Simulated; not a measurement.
Values are calculated unless marked as measured or tabulated.
Problem. At XLII, 44 electrons, occupied as [Kr] 4d8. Level of theory: Dirac Kohn-Sham, exchange-only PBE, spin-unpolarised, spherical densities, finite nucleus; open shells fill j = l - 1/2 first; Fermi nuclear charge, rms radius 5.5391 fm (a radial shooting solver on a logarithmic mesh with Libxc functionals).

Spin-orbit splittings of the eigenvalues, e(l+1/2) - e(l-1/2), with zeta = 2 splitting/(2l+1) and mean radii in bohr:

| shell | occ. | splitting (eV) | zeta (eV) | <r> j=l-1/2 | <r> j=l+1/2 |
|---|---|---|---|---|---|
| 2p | 6 | 2599 | 1733 | 0.05196 | 0.06126 |
| 3p | 6 | 595.9 | 397.3 | 0.1548 | 0.1711 |
| 3d | 10 | 125.5 | 50.21 | 0.1482 | 0.1531 |
| 4p | 6 | 181.8 | 121.2 | 0.3350 | 0.3608 |
| 4d | 8 | 37.46 | 14.98 | 0.3501 | 0.3573 |
| 5p | 0 | ? | ? | 0.6011 | 0.6352 |

Estimate the 5p splitting.

Solution. 73.34 eV (zeta = 48.89 eV).

The run behind this took 0.11 s (wall time) on one thread (processor not recorded).
